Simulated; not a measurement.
Results at the PBE0-D4/def2-TZVP geometry: zero-point energy (PBE0-D4/def2-TZVP) 282.4 kJ/mol; size of the dipole moment (B3LYP/def2-TZVPP) 3.42 D; HOMO energy (ωB97M-V/def2-TZVPP) -9.84 eV.

Each molecule was computed in one conformer, which needn't be the lowest.

Which molecule gave them?
A. `O=[N+]([O-])c1ccccc1`
B. `C=C(C)C(N)=O`
C. `CN/C=C/C=O`
D. `c1ccc2scnc2c1`

B. The others give `O=[N+]([O-])c1ccccc1`: 272.7, 4.58, -10.22; `c1ccc2scnc2c1`: 271.0, 1.38, -8.89; `CN/C=C/C=O`: 282.4, 6.89, -8.45.

B3LYP here is the variant with VWN-RPA as its local correlation; programs differ in this.

Wall-clock times of runs on species here: PBE0-D4/def2-TZVP vibrational analysis (4 runs), 2.3 to 3.6 min each. They ran on 2 to 4 threads of AMD EPYC 7R13 or Arm Neoverse V1, plus one NVIDIA H100 GPU for 2 of the runs. Shared hosts and GPUs; development build.
